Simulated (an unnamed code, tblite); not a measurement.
Two members of one family (Mn(III)(chelate)3), computed with the unnamed code in the gas phase. The two geometries come from different levels. HOMO and LUMO are taken over both spins. Binding counts from free atoms in the multiplicity of their measured ground term, without zero-point energy. Singlets are spin-restricted. Names give formal oxidation states. A dash marks a value that wasn't run or was left out as unsound. The structures are stationary points that may keep the symmetry of their start. Remarks come from the PBE and PBE0 runs and from stability tests at other levels; not every state was tested. HOMO above LUMO (over both spins in singlets and doublets, within one spin in higher multiplets; at PBE or PBE0), or a gap under 0.15 eV within one spin, warns that the state may not be the lowest or that an electron is smeared out.

First: Mn(S2CMe)3 (quintet, charge 0, PBE-D4/def2-SVP geometry).

Cartesian coordinates in Å:
```
Mn -0.072 -0.006 0.068
S 1.209 -1.514 1.755
C 2.076 -0.075 1.942
C 3.277 -0.002 2.845
S 1.627 1.326 1.055
H 3.419 1.019 3.250
H 3.193 -0.734 3.671
H 4.187 -0.259 2.259
S -1.913 -1.426 -0.481
C -2.702 -0.578 0.770
C -4.107 -0.906 1.169
S -1.810 0.633 1.576
H -4.642 0.002 1.510
H -4.657 -1.382 0.332
H -4.090 -1.622 2.018
S 1.249 -0.634 -1.804
C 0.534 0.689 -2.635
C 0.895 0.913 -4.079
S -0.585 1.683 -1.851
H 0.761 1.975 -4.357
H 1.933 0.588 -4.292
H 0.217 0.308 -4.721
```

```
              level  HOMO (eV)  LUMO (eV)  gap (eV)  binding per atom (eV)
    PBE-D4/def2-SVP      -4.12      -3.71      0.41                   4.23
   PBE-D4/def2-TZVP      -4.21      -3.77      0.44                      –
r2SCAN-D4/def2-TZVP      -4.61      -4.01      0.60                   4.07
   PBE0-D4/def2-SVP      -5.74      -3.57      2.16                   4.08
  PBE0-D4/def2-TZVP      -5.74      -3.53      2.21                   4.05
```

Metal–donor distances: 6 × S 2.37 to 2.61 Å. The relaxed triplet lies at -0.31 eV (PBE-D4/def2-TZVP) to 0.49 eV (PBE0-D4/def2-TZVP) from the quintet, so the order hangs on the level. Remarks: triplet lower at PBE, spin-contaminated (⟨S²⟩ up to 6.19).

Second: Mn(S2COMe)3 (quintet, charge 0, r2SCAN-D4/def2-SVP geometry).

```xyz
25

Mn    0.255   -0.395   -0.271
S    -1.196   -2.210   -0.801
C    -1.890   -1.970    0.754
O    -2.875   -2.805    1.052
C    -3.519   -2.699    2.323
S    -1.342   -0.760    1.799
H    -4.284   -3.485    2.329
H    -2.793   -2.854    3.134
H    -3.979   -1.705    2.437
S     1.083    0.016   -2.685
C    -0.179    1.134   -2.623
O    -0.423    1.850   -3.710
C    -1.494    2.796   -3.712
S    -1.123    1.333   -1.193
H    -1.487    3.244   -4.713
H    -2.455    2.290   -3.524
H    -1.331    3.566   -2.943
S     2.033   -1.808    0.463
C     2.711   -0.345    1.016
O     3.901   -0.401    1.578
C     4.518    0.810    2.034
S     1.830    1.100    0.808
H     5.484    0.505    2.449
H     4.659    1.505    1.193
H     3.896    1.288    2.806
```

Estimate how these quantities change from the first to the second (second minus first).


```tsv
level	Δ HOMO (eV)	Δ LUMO (eV)	Δ gap (eV)	Δ binding per atom (eV)
PBE-D4/def2-SVP	0.07	0.02	-0.05	0.07
PBE-D4/def2-TZVP	0.07	0.02	-0.05	–
r2SCAN-D4/def2-TZVP	0.05	-0.01	-0.06	0.04
PBE0-D4/def2-SVP	0.04	-0.06	-0.10	0.04
PBE0-D4/def2-TZVP	0.05	-0.04	-0.09	0.03
```

Metal–donor distances: 6 × S 2.38 to 2.64 Å. The relaxed triplet lies at -0.09 eV (PBE-D4/def2-TZVP) to 0.59 eV (r2SCANh-D4/def2-TZVP) from the quintet, so the order hangs on the level. Remarks: triplet lower at PBE, spin-contaminated (⟨S²⟩ up to 6.20), HOMO above LUMO (singlet), restricted singlet, untested (singlet).

Cost, on AMD EPYC 7R13 or Arm Neoverse V2, for example: PBE-D4/def2-SVP single point in the unnamed code (2 runs, 22 to 25 atoms), 4.6 to 7 s each on 2 to 8 threads, plus one NVIDIA H100 GPU for one of the runs; PBE0-D4/def2-SVP single point in the unnamed code (2 runs, 22 to 25 atoms), 4.5 to 12 s each on 2 to 8 threads, plus one NVIDIA H100 GPU for one of the runs; PBE-D4/def2-TZVP single point in the unnamed code (7 runs, 22 to 25 atoms), 4.2 to 42 s each on 2 to 8 threads, plus one NVIDIA H100 GPU for 3 of the runs; r2SCAN-D4/def2-TZVP single point in the unnamed code (5 runs, 22 to 25 atoms), 7.5 s to 1.7 min each on 2 to 8 threads, plus one NVIDIA H100 GPU for 2 of the runs; PBE-D4/def2-SVP relaxation in the unnamed code (22 atoms), 39 s on 8 threads; PBE0-D4/def2-TZVP single point in the unnamed code (5 runs, 22 to 25 atoms), 8 s to 4.8 min each on 2 to 8 threads, plus one NVIDIA H100 GPU for 2 of the runs. Each time covers all that its run computed. The hosts and some GPUs were shared, and the unnamed code was a development build.
